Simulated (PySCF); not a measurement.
Several orderings of computed values.

Each SMILES stands for a single optimised conformer of the isolated species, non-relativistic unless stated. Electronic properties by PySCF.

The conformers computed, where there is a choice (atom-mapped SMILES and torsion angles):
- `[N:1]#[C:2][Si@@H:3]1[C@H:4]([CH:5]=[O:6])[CH2:7][Si@@H:8]1[CH2:9][SiH3:10]`: Si3–C4–C5–O6 -85°, C7–Si8–C9–Si10 -155°
- `[CH3:1][n:2]1[cH:3][c:4]([S:5](=[O:6])(=[O:7])[OH:8])[cH:9][n+:10]1[CH3:11]`: C3–C4–S5–O6 21°, H–O8–S5–C4 -166°
- `[cH:1]1[cH:2][cH:3][c:4]([SiH:5]2[CH2:6][CH2:7]2)[cH:8][cH:9]1`: C3–C4–Si5–C6 -152°
- `[CH3:1][O:2][C:3]1=[CH:4][CH:5]=[C:6]([CH3:7])[P@@:8]1(=[O:9])[PH2:10]`: C1–O2–C3–C4 174°, H–P10–P8–C6 34°, H–P10–P8–C6 -59°
- `[CH:1]#[C:2][Si@:3]1([CH2:4][CH:5]=[CH2:6])[CH:7]=[CH:8][CH2:9]1`: C2–Si3–C4–C5 57°, Si3–C4–C5–C6 107°
- `[CH3:1]/[CH:2]=[CH:3]\[C@@H:4]1[SiH2:5][S:6][C@H:7]1[SiH3:8]`: C2–C3–C4–Si5 -95°
- `[CH2:1]=[CH:2][Si:3]1([SiH2:4][S:5][CH3:6])[CH2:7][CH2:8]1`: C1–C2–Si3–Si4 -1°, C2–Si3–Si4–S5 2°, Si3–Si4–S5–C6 180°
- `[CH3:1][CH2:2][O:3][CH2:4][C:5]([CH3:6])([CH3:7])[O-:8]`: C1–C2–O3–C4 -155°, C2–O3–C4–C5 61°, O3–C4–C5–C6 169°
- `[N:1]#[C:2][Si@@H:3]1[C@@H:4]([CH:5]=[O:6])[CH2:7][Si@H:8]1[CH2:9][SiH3:10]`: Si3–C4–C5–O6 81°, C7–Si8–C9–Si10 158°
- `[N:1]#[C:2][Si@H:3]1[CH2:4][Si@H:5]([C:6](=[O:7])[CH2:8][SiH3:9])[CH2:10]1`: C4–Si5–C6–O7 -49°, Si5–C6–C8–Si9 -85°
- `[CH:1]#[C:2][Si@@H:3]1[CH2:4][C:5](=[CH2:6])[C@H:7]1[CH:8]=[CH2:9]`: C5–C7–C8–C9 -144°

Question: Rank by HOMO–LUMO gap, lowest first (PBE0/pcSseg-1 at GFN2-xTB geometries).
A. `C(C1C=C[Si@@H](C=1)C)#CC`
B. `COC1=CC=C(C)[P@@]1(=O)P`
C. `Cn1cc(S(=O)(=O)O)c[n+]1C`
D. `N#C[Si@@H]1[C@H](C=O)C[Si@@H]1C[SiH3]`
E. `C=C[Si]1([SiH2]SC)CC1`
F. `C1=CC=C([SiH]2CC2)C=C1`
G. `C#C[Si@]1(CC=C)C=CC1`
H. `C/C=C\[C@@H]1[SiH2]S[C@H]1[SiH3]`

Answer: B (4.30 eV), A (4.68 eV), F (5.67 eV), E (5.85 eV), H (6.06 eV), D (6.21 eV), C (6.50 eV), G (6.78 eV).

Q: By how much do the two ends of that ranking differ?

A: By 2.48 eV, between `C#C[Si@]1(CC=C)C=CC1` and `COC1=CC=C(C)[P@@]1(=O)P`.

Question: Rank by smallest rotational constant, lowest first (GFN2-xTB).
A. `N#C[Si@@H]1[C@@H](C=O)C[Si@H]1C[SiH3]`
B. `c1ccc([SiH]2CC2)cc1`
C. `C/C=C\[C@@H]1[SiH2]S[C@H]1[SiH3]`
D. `CCOCC(C)(C)[O-]`
E. `C=C[Si]1([SiH2]SC)CC1`

Answer: A (0.456 GHz), E (0.536 GHz), C (0.610 GHz), B (0.713 GHz), D (1.175 GHz).

Q: By how much do the two ends of that ranking differ?

A: By 0.719 GHz, between `CCOCC(C)(C)[O-]` and `N#C[Si@@H]1[C@@H](C=O)C[Si@H]1C[SiH3]`.

Question: Rank by dipole moment, highest first (PBE0/pcSseg-1 at GFN2-xTB geometries).
A. `COC1=CC=C(C)[P@@]1(=O)P`
B. `N#C[Si@@H]1[C@@H](C=O)C[Si@H]1C[SiH3]`
C. `C#C[Si@]1(CC=C)C=CC1`
D. `N#C[Si@H]1C[Si@H](C(=O)C[SiH3])C1`
E. `C=C[Si]1([SiH2]SC)CC1`
F. `C1[C@@H](C=O)[Si@@H](C#N)[Si@H]1C[SiH3]`

Answer: D (5.27 D), F (4.96 D), A (2.93 D), B (2.58 D), E (0.95 D), C (0.18 D).

Question: Rank by HOMO energy, highest first (PBE0/pcSseg-1 at GFN2-xTB geometries).
A. `C1C[Si]1([SiH2]SC)C=C`
B. `c1ccc([SiH]2CC2)cc1`
C. `COC1=CC=C(C)[P@@]1(=O)P`
D. `C#C[Si@@H]1CC(=C)[C@H]1C=C`
E. `N#C[Si@@H]1[C@@H](C=O)C[Si@H]1C[SiH3]`
F. `C([SiH3])[Si@H]1C[C@@H](C=O)[Si@H]1C#N`
G. `C#C[Si@]1(CC=C)C=CC1`
H. `CN1C=C(S(=O)(=O)O)C=[N+]1C`

Answer: C (-6.17 eV), B (-6.43 eV), A (-6.54 eV), D (-6.76 eV), G (-7.08 eV), F (-7.52 eV), E (-7.63 eV), H (-12.41 eV).

Cost: 12 timed runs behind this (PBE0/pcSseg-1 NMR shielding; inputs of 19 to 21 atoms) took 31 s to 3.1 min of wall time each (median 84 s), on one thread of various Arm Neoverse and Intel Xeon processors (where recorded). Some hosts were shared with other jobs, which can slow a run.
